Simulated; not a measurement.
`[SiH3]C1(Cl)C=C1` and `CC1(Cl)C=C1` differ in one atom or group.

PBE0-D4/def2-TZVP geometries, multiplicity 1.

```csv
property,`[SiH3]C1(Cl)C=C1`
HOMO energy (B3LYP/def2-TZVPP) / eV,-7.54
LUMO energy (ωB97M-V/def2-TZVPP) / eV,1.33
HOMO energy (ωB97M-V/def2-TZVPP) / eV,-9.87
HOMO energy (PBE/def2-TZVPP) / eV,-6.64
size of the dipole moment (B3LYP/def2-TZVPP) / D,2.65
HOMO–LUMO gap (B3LYP/def2-TZVPP) / eV,6.52
```

Q: Give the same properties after the change, and the shifts. (Estimate.)

A: the program gave:
```tsv
property	`CC1(Cl)C=C1`	shift
HOMO energy (B3LYP/def2-TZVPP) / eV	-7.49	0.05
LUMO energy (ωB97M-V/def2-TZVPP) / eV	1.72	0.39
HOMO energy (ωB97M-V/def2-TZVPP) / eV	-9.97	-0.10
HOMO energy (PBE/def2-TZVPP) / eV	-6.41	0.23
size of the dipole moment (B3LYP/def2-TZVPP) / D	2.61	-0.04
HOMO–LUMO gap (B3LYP/def2-TZVPP) / eV	6.80	0.28
```

Dipoles are sizes alone; their direction can turn.

B3LYP here is the variant with VWN-RPA as its local correlation; programs differ in this.

Positive LUMOs are unbound, so they and the gaps depend on the basis.

Wall times of runs on species here (10 atoms): PBE0-D4/def2-TZVPP single point (2 runs), 3 to 3.2 s each; PBE0-D4/def2-TZVP vibrational analysis, 2.4 min. They ran on 4 threads of Arm Neoverse V1 or virtual AMD Turin. The hosts were shared, so the times are rough. The program was a development build.
